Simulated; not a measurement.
A set of 12 reactions (group exchange), with CCSD(T)/CBS values in kJ/mol:

```json
{"reaction": "`CSB(N)F` + `C=CC(=C)Cl` → `CSB(F)Cl` + `C=CC(=C)N`", "ΔE": "12.5"}
{"reaction": "`CB[SiH2][AlH2]` + `C[SiH2][AlH][AlH2]` → `C[SiH2][Al]([AlH2])[AlH2]` + `CB[SiH3]`", "ΔE": "-2.1"}
{"reaction": "`CC(=O)[SiH2]N` + `O=C[SiH](O)S` → `N[SiH2][SiH](O)S` + `CC(=O)C=O`", "ΔE": "-14.8"}
{"reaction": "`O=[CH][Al]([OH])[SiH3]` + `C=NC#N` → `C=[N][Al]([OH])[SiH3]` + `N#CC=O`", "ΔE": "-111.2"}
{"reaction": "`C[O][SnH]([Cl])[O][SiH3]` + BH₃ → `[BH2][SnH]([Cl])[O]C` + `O[SiH3]`", "ΔE": "50.1"}
{"reaction": "`[AlH2][NH][SiH2]O[SiH3]` + `CC(C)F` → `F[SiH2][NH][AlH2]` + `CC(C)O[SiH3]`", "ΔE": "-21.7"}
{"reaction": "`CBS` + `CSC[SeH]` → `CBC[SeH]` + `CSS`", "ΔE": "54.4"}
{"reaction": "`O[SiH]1[CH2][AlH]1` + `N=C(O)[SiH2][SiH3]` → `[SiH3][SiH2][SiH]1[CH2][AlH]1` + `N=C(O)O`", "ΔE": "82.0"}
{"reaction": "`[SiH3][SiH2][GeH2][GeH2][SiH2][GeH3]` + `[SiH3][SiH3]` → `[SiH3][SiH2][GeH2][SiH2][SiH3]` + `[GeH3][SiH2][GeH3]`", "ΔE": "18.8"}
{"reaction": "`[CH3][AlH][Se]C` + `N#CCCl` → `C[Se]CC#N` + `[CH3][AlH][Cl]`", "ΔE": "-95.9"}
{"reaction": "`N=C([SeH])[SiH2]Cl` + `BC` → `CB[SiH2]Cl` + `N=C[SeH]`", "ΔE": "22.1"}
{"reaction": "`O[SiH2][SiH3]` + `[AlH2][SiH3]` → `[AlH2][SiH2][SiH2][SiH3]` + H₂O", "ΔE": "43.9"}
```

Calculated with an electronic-structure code (gas phase, PBE0-D4/def2-TZVP geometries, no zero-point term in ΔE). CBS: MP2 limit from def2 TZ/QZ plus the TZ coupled-cluster correction, frozen cores. This one scheme is used for every species. Functionals use def2-TZVPP. def2 core potentials past Kr. For Ge, Se, Sn outer-core shells are correlated without core-valence functions, which leaves a few kJ/mol of doubt a bond. Scalar relativity is left out up to krypton. One conformer a species, not always the lowest. Close contacts that the SMILES don't draw, and that count in the energies: Se···B 2.35 Å in `CBC[SeH]`; H···Al 2.01 Å in `[AlH2][SiH2][SiH2][SiH3]`.

(1) Give the mean, mean absolute and largest difference (level minus CCSD(T)/CBS, kJ/mol) for: ωB97M-V, B2PLYP, PBE, r2SCAN, PBE0, HF/def2-TZVPP, MP2/def2-TZVPP, SCS-MP2/def2-TZVPP, CCSD/def2-TZVPP, HF/def2-QZVPP, MP2/def2-QZVPP, HF/CBS(def2), MP2/CBS(def2), CCSD/CBS(def2). (Estimate.)

The largest T1 diagnostic in the set is 0.016, for `C=NC#N` (customary mark 0.02).

CCSD(T)/CBS is a level of theory with its own doubt, and the functionals carry their triple-zeta basis error, so these figures describe this set and don't rank the functionals.

Answers

(1) Computed: 
```tsv
level	mean	mean absolute	largest
ωB97M-V	0.4	2.9	5.5
B2PLYP	1.3	3.6	20.0
PBE	-6.1	10.9	-23.7
r2SCAN	-3.4	5.2	-15.1
PBE0	-6.1	9.6	-24.6
HF/def2-TZVPP	4.7	10.4	58.7
MP2/def2-TZVPP	-0.1	3.5	-8.0
SCS-MP2/def2-TZVPP	1.9	4.1	19.0
CCSD/def2-TZVPP	-0.5	3.6	12.4
HF/def2-QZVPP	5.1	10.5	60.0
MP2/def2-QZVPP	0.6	3.7	7.9
HF/CBS(def2)	5.2	10.5	60.2
MP2/CBS(def2)	0.8	3.6	8.6
CCSD/CBS(def2)	0.4	1.9	8.6
```

Wall times of runs on species here (3 to 20 atoms): PBE0-D4/def2-TZVPP single point (48 runs), 0.2 to 8 s each on 2 to 6 threads, plus one NVIDIA H100 GPU for 3 of the runs; CCSD(T)/def2-QZVPP single point (4 runs), 1.4 to 6.5 s each on 2 threads, plus one NVIDIA H100 GPU for 2 of the runs; wB97M-V/def2-TZVPP single point (48 runs), 0.55 to 27 s each on 2 to 6 threads, plus one NVIDIA H100 GPU for 3 of the runs; MP2/def2-QZVPP single point (44 runs), 4.3 to 45 s each on 2 to 6 threads, plus one NVIDIA H100 GPU for 3 of the runs; CCSD(T)/def2-TZVPP single point (48 runs), 0.3 s to 22 min each on 2 to 6 threads, plus one NVIDIA H100 GPU for 4 of the runs; PBE0-D4/def2-TZVP vibrational analysis (33 runs), 0.8 s to 6.2 min each on 2 to 4 threads. They ran on various AMD EPYC, Arm Neoverse and Intel Xeon processors (where recorded). Some hosts and some GPUs were shared with other jobs. The program was a development build.
